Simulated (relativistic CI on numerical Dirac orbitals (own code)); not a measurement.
Energy levels of Md90+

Computed by Dirac-Coulomb-Breit CI, KLI orbitals optimised for each configuration, model QED, unscaled Slater integrals (own radial code, finite nucleus).

Configuration list (outside the closed core [Ne]): 3s, 3p, 3d, 4s, 4p, 4d, 4f, 5s, 5p, 5d, 5f, 5g, 6s, 6p, 6d, 7s, 7p. Levels of other configurations are missing.

The lowest level is 3s 2S_1/2, with 100 % of that term; Hund's rules for 3s give 2S with J = 1/2, in agreement.

```
No.  Configuration  Term    J   E (Ry)    %  Next component (%)  Lifetime (s)  jj configuration (%)
  1             3s    2S  1/2    0.000  100                                                3s (100)
  2             3p   2P°  1/2   19.705  100                          1.16e-11           3p1/2 (100)
  3             3p   2P°  3/2  147.917  100                          2.36e-14           3p3/2 (100)
  4             3d    2D  3/2  168.077  100                          3.21e-14           3d3/2 (100)
  5             3d    2D  5/2  193.897  100                          8.21e-13           3d5/2 (100)
  6             4s    2S  1/2  525.304  100                          2.85e-15              4s (100)
  7             4p   2P°  1/2  533.292  100                          2.42e-15           4p1/2 (100)
  8             4p   2P°  3/2  585.689  100                          7.13e-15           4p3/2 (100)
  9             4d    2D  3/2  593.307  100                          2.46e-15           4d3/2 (100)
 10             4d    2D  5/2  604.465  100                          2.10e-15           4d5/2 (100)
 11             4f   2F°  5/2  608.097  100                          9.76e-16           4f5/2 (100)
 12             4f   2F°  7/2  613.034  100                          1.03e-15           4f7/2 (100)
 13             5s    2S  1/2  756.106  100                          3.71e-15              5s (100)
 14             5p   2P°  1/2  760.057  100                          3.12e-15           5p1/2 (100)
 15             5p   2P°  3/2  786.279  100                          8.14e-15           5p3/2 (100)
 16             5d    2D  3/2  789.995  100                          3.20e-15           5d3/2 (100)
 17             5d    2D  5/2  795.741  100                          2.88e-15           5d5/2 (100)
 18             5f   2F°  5/2  797.561  100                          1.85e-15           5f5/2 (100)
 19             5f   2F°  7/2  800.104  100                          1.97e-15           5f7/2 (100)
 20             5g    2G  7/2  800.343  100                          3.27e-15           5g7/2 (100)
 21             5g    2G  9/2  801.837  100                          3.35e-15           5g9/2 (100)
 22             6s    2S  1/2  877.137  100                          5.36e-15              6s (100)
 23             6p   2P°  1/2  879.365  100                          4.49e-15           6p1/2 (100)
 24             6p   2P°  3/2  894.284  100                          1.08e-14           6p3/2 (100)
 25             6d    2D  3/2  896.377  100                          4.60e-15           6d3/2 (100)
 26             6d    2D  5/2  899.704  100                          4.26e-15           6d5/2 (100)
 27             7s    2S  1/2  948.286  100                          7.74e-15              7s (100)
 28             7p   2P°  1/2  949.662  100                          6.61e-15           7p1/2 (100)
 29             7p   2P°  3/2  958.935  100                          1.48e-14           7p3/2 (100)
```

Energies count from the lowest computed level; ° marks odd parity; lifetimes are radiative, by E1, M1, E2, M2 decay to levels of this space only. Filled j subshells are mostly left out of the jj labels.

The mean weight of the leading LS term, summed over parents, in these 29 levels is 100 %, and that of the leading jj configuration (from the same eigenvectors) 100 %.

At this charge energies of transitions that change n are usually good to better than 1 %, and those within a shell (Δn = 0) to a few per cent.

Timing: the calculation behind this took 1.2 s on one thread (processor not recorded).
